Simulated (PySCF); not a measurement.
# A parent and its derivatives

Level of theory: TDDFT PBE0/def2-SVPD, vertical, gas phase, core orbitals frozen in the response (PySCF 2.14.0, density-fitted response routines). Geometries: GFN2-xTB; one conformer of each isolated species. Triplets are in the Tamm–Dancoff approximation.

Parent: `C#C[SiH2]S`, with lowest singlet excitation energy 5.51 eV, LUMO energy -0.70 eV, HOMO energy -7.46 eV, HOMO–LUMO gap 6.76 eV, lowest triplet energy 4.83 eV. Its spectrum: 225 nm (f 0.028); 208 nm (f 0.000); 204 nm (f 0.002); 200 nm (f 0.006); 197 nm (f 0.018).

Task: Give the shifts from the parent for: H on S replaced by iPr (`C#C[SiH2]SC(C)C`); H on S replaced by cPr (`C#C[SiH2]SC1CC1`); H on S replaced by CH2CF3 (`C#C[SiH2]SCC(F)(F)F`); H on S replaced by nPr (`C#C[SiH2]SCCC`); H on S replaced by vinyl (`C#C[SiH2]SC=C`); H on S replaced by C2H5 (`C#C[SiH2]SCC`).

Result: 

| change | SMILES | Δ S1 (eV) | Δ LUMO (eV) | Δ HOMO (eV) | Δ gap (eV) | Δ T1 (eV) |
| --- | --- | --- | --- | --- | --- | --- |
| H on S replaced by iPr | C#C[SiH2]SC(C)C | -0.46 | +0.17 | +0.63 | -0.47 | -0.11 |
| H on S replaced by cPr | C#C[SiH2]SC1CC1 | -0.41 | +0.18 | +0.61 | -0.43 | -0.06 |
| H on S replaced by CH2CF3 | C#C[SiH2]SCC(F)(F)F | -0.25 | -0.21 | +0.05 | -0.25 | +0.05 |
| H on S replaced by nPr | C#C[SiH2]SCCC | -0.41 | +0.17 | +0.61 | -0.44 | -0.14 |
| H on S replaced by vinyl | C#C[SiH2]SC=C | -0.72 | +0.02 | +0.84 | -0.81 | -0.94 |
| H on S replaced by C2H5 | C#C[SiH2]SCC | -0.47 | +0.13 | +0.61 | -0.48 | -0.09 |

S1 falls most with H on S replaced by vinyl (-0.72 eV); all changes lower it. S1 is simply the lowest singlet of each species and needn't be the same kind of state throughout. Over these 6 changes the shifts of S1 and of the HOMO–LUMO gap correlate with r = 1.00.

Lowest levels of each derivative:
- `C#C[SiH2]SC(C)C`: 5.05 eV (f 0.012); 5.69 eV (f 0.006); 5.83 eV (f 0.002)
- `C#C[SiH2]SC1CC1`: 5.11 eV (f 0.011); 5.72 eV (f 0.002); 5.91 eV (f 0.001)
- `C#C[SiH2]SCC(F)(F)F`: 5.26 eV (f 0.009); 5.78 eV (f 0.002); 5.95 eV (f 0.000)
- `C#C[SiH2]SCCC`: 5.10 eV (f 0.018); 5.55 eV (f 0.003); 5.97 eV (f 0.002)
- `C#C[SiH2]SC=C`: 4.79 eV (f 0.008); 5.31 eV (f 0.013); 5.68 eV (f 0.144)
- `C#C[SiH2]SCC`: 5.05 eV (f 0.012); 5.68 eV (f 0.004); 5.79 eV (f 0.004)

Time and hardware: 7 timed runs behind this (TDDFT PBE0/def2-SVPD; inputs of 8 to 17 atoms) needed 6.2 s to 1.7 min of wall time each (median 39 s), on one thread of various Arm Neoverse and Intel Xeon processors. The hosts were shared with other jobs.
